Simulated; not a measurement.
Two structures of CH$_{6}$F$_{2}$OSi, closed shell, reached by relaxing down either side of one saddle point (PBE0-D4/def2-TZVP). Energies are electronic, without zero-point energy. Program: an electronic-structure code. Basis: def2-TZVPP and def2-QZVPP. Cores are frozen in the correlated methods. Extrapolation: Hartree–Fock as exp(−7.88 √X), correlation as X^−2.97. First:

Si1  (-0.669, 1.072, -1.482)
H2  (0.139, 2.057, -0.749)
F3  (0.256, -0.011, -2.196)
F4  (-1.683, 0.326, -0.513)
H5  (-1.487, 1.678, -2.554)
H6  (1.335, -0.868, -0.146)
O7  (1.025, -0.218, 0.489)
C8  (0.400, -0.890, 1.563)
H9  (-0.468, -1.471, 1.236)
H10  (1.098, -1.549, 2.092)
H11  (0.055, -0.126, 2.260)
(Å)

Second:

```xyz
11
angstrom
Si -1.3854 0.4058 -0.7630
H 3.1197 1.2824 -0.3489
F -1.9437 -0.8782 -1.5063
F -2.4885 0.7855 0.3102
H -1.2066 1.5032 -1.7140
H 2.3907 1.1232 -0.3896
O 0.0240 0.0940 -0.0557
C 0.3069 -0.8887 0.9240
H 0.0903 -1.8912 0.5458
H 1.3679 -0.8233 1.1651
H -0.2750 -0.7128 1.8323
```

Question: Which bonds change from the first to the second?

Answer: SiH₂F₂ ([F][SiH2][F]) + CH₄O ([CH3][OH]) → CH₄F₂OSi ([CH3][O][SiH]([F])[F]) + H₂; bonds formed: Si1–O7, H2–H6; bonds broken: Si1–H2, H6–O7.

Question: Give the saddle point's structure and its height above each. (Judge from chemistry; the value comes from the calculation.)

Answer: By the calculation: 31.28 kcal/mol above the first and 53.40 kcal/mol above the second (CCSD(T) at an estimated basis limit (MP2 extrapolated from triple and quadruple zeta, plus CCSD(T) − MP2 in triple zeta)).
```csv
atom,x (Å),y (Å),z (Å)
Si1,-0.4901,0.7027,-1.0085
H2,1.1739,0.9238,-1.3673
F3,-0.5884,-0.3614,-2.1929
F4,-1.8790,0.3481,-0.2508
H5,-0.7671,2.1178,-1.3150
H6,1.2668,0.3771,-0.3556
O7,0.4693,0.1637,0.3955
C8,0.2490,-0.8811,1.3478
H9,0.5101,-1.8461,0.9121
H10,0.8628,-0.6794,2.2244
H11,-0.8069,-0.8652,1.6105
```

T1 diagnostic: at most 0.012.

Labels in which every atom is bracketed show which atoms are joined, not bond orders.

For scale, one of the runs: CCSD(T)/def2-TZVPP, 250 basis functions, launched by `dft run in.yaml --threads 8 --pin off --events-out ev --progress --plain --max-ram 19148MiB`. Time: 29 s of wall clock on 8 CPU threads of an Intel Xeon 6975P-C; the host was shared. Peak host memory: 6 GiB.
